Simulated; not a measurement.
All-electron atom: the thallium ion Tl2+ in [Xe] 4f14 5d10 6d1 (not the ground configuration). Calculated with a radial shooting solver on a logarithmic mesh with Libxc functionals: scalar-relativistic Kohn-Sham, PBEsol, spin-polarised, spherical densities, finite nucleus; open shells are filled with parallel spins first (spin-orbit coupling, left out, can overturn this in heavy ions); Fermi nuclear charge, rms radius 5.4759 fm.

Unscreened Slater integrals over Kohn-Sham orbitals (eV). They are taken over the spin-up orbitals.

integral      value
F0(6d,6d)    5.5855
F2(6d,6d)    3.0938
F4(6d,6d)    2.1026
F0(6d,5d)    7.0878
F2(6d,5d)    1.3568
F4(6d,5d)   0.55821
G0(6d,5d)   0.30409
G2(6d,5d)   0.37555
G4(6d,5d)   0.30450
F0(6d,5p)    7.2293
F2(6d,5p)    1.0297
G1(6d,5p)   0.54554
G3(6d,5p)   0.37762
F0(6d,4f)    7.4427
F2(6d,4f)   0.46381
F4(6d,4f)   0.18078
G1(6d,4f)   0.11432
G3(6d,4f)   0.11627
G5(6d,4f)  0.095713
F0(5d,5d)    18.274
F2(5d,5d)    9.5300
F4(5d,5d)    6.3420
F0(5d,5p)    20.612
F2(5d,5p)    10.316
G1(5d,5p)    12.501
G3(5d,5p)    7.7619
F0(5d,4f)    23.617
F2(5d,4f)    5.5946
F4(5d,4f)    2.6072
G1(5d,4f)    1.7163
G3(5d,4f)    1.6734
G5(5d,4f)    1.3557
F0(5p,5p)    24.315
F2(5p,5p)    13.107
F0(5p,4f)    30.021
F2(5p,4f)    9.2615
G2(5p,4f)    3.3295
G4(5p,4f)    2.8741
F0(4f,4f)    53.118
F2(4f,4f)    26.604
F4(4f,4f)    16.992
F6(4f,4f)    12.314

Derived for the open shells (J is the average intra-shell exchange parameter used in DFT+U). 6d: Racah B = F2/49 - 5 F4/441 = 0.03930 eV, C = 35 F4/441 = 0.1669 eV, C/B = 4.25, F4/F2 = 0.680, J = (F2 + F4)/14 = 0.3712 eV.

The run behind this needed 0.27 s on one thread (processor not recorded).
